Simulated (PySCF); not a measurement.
# Ionisation of 4-fluorobenzaldehyde

System: `O=Cc1ccc(F)cc1` (C7H5FO). Numbering: `[O:1]=[CH:2][c:3]1[cH:4][cH:5][c:6]([F:7])[cH:8][cH:9]1` These are map numbers, not IUPAC locants.

Level of theory: ωB97X-D3(BJ)/ma-def2-TZVP single points in PySCF, grid level 2; every species was optimised with PBE0-D3(BJ)/def2-SVP. The prefix ma- adds one diffuse s and one diffuse p function on all atoms but H. ωB97X-D3(BJ) is ωB97X-V with D3(BJ) in place of VV10. Thermal corrections: PBE0-D3(BJ)/def2-SVP frequencies, unscaled, ideal gas at 298.15 K and 1 bar, quasi-RRHO entropy.

Frontier levels of the parent: HOMO -9.81 eV, LUMO 0.09 eV.

Oxidation to the radical cation:
| Property | Result |
| --- | --- |
| Vertical ionisation energy (electronic) | 9.60 eV |
| Adiabatic ionisation energy (with zero-point energy) | 9.40 eV |
| Adiabatic, electronic part | 9.44 eV |
| Vertical gap at the product's structure | 9.19 eV |
| Inner reorganisation energy (four-point) | 410 meV |
| Relaxation of product / of parent | 154 / 255 meV |
| ⟨S²⟩ of the product | 0.785 |
| Largest spin populations | C3 0.43, C6 0.29, O1 0.18, C8 0.14 |
| Largest changes of atomic charge | C3 0.18, C6 0.14, O1 0.12, F7 0.12 |
| Distances that move most (Å) | C6–F7 1.327 → 1.288; C6–C8 1.391 → 1.424; C3–C4 1.402 → 1.431; C3–C9 1.398 → 1.419 |
| Potential in dichloromethane | 7.33 V absolute, 2.63 V against Fc+/Fc computed at 4.70 V (solvation -22 → -219 kJ/mol) |

Solvents are IEF-PCM continua (electrostatics only, gas-phase structures); absolute potentials refer to an electron at rest in vacuum. Fc+/Fc in dichloromethane, 4.70 V, is ωB97X-D3(BJ)/ma-def2-TZVP on PBE0-D3(BJ)/def2-SVP structures with GFN2-xTB thermal terms. Benchmark calculations put it near 5.0 V in acetonitrile and DMSO, so it is about 0.3 V low, and the value against it can read up to that much too high.

Measured values (NIST Chemistry WebBook, evaluated or the median of agreeing entries): vertical ionisation energy 9.60 eV (computed 9.60, difference 0.00).

Time and hardware: the PySCF run behind this (14 atoms in its input) took 41 min (wall time) on one thread of Intel Xeon Platinum 8488C, with a peak memory of 1.8 GiB. The host was shared with other jobs.
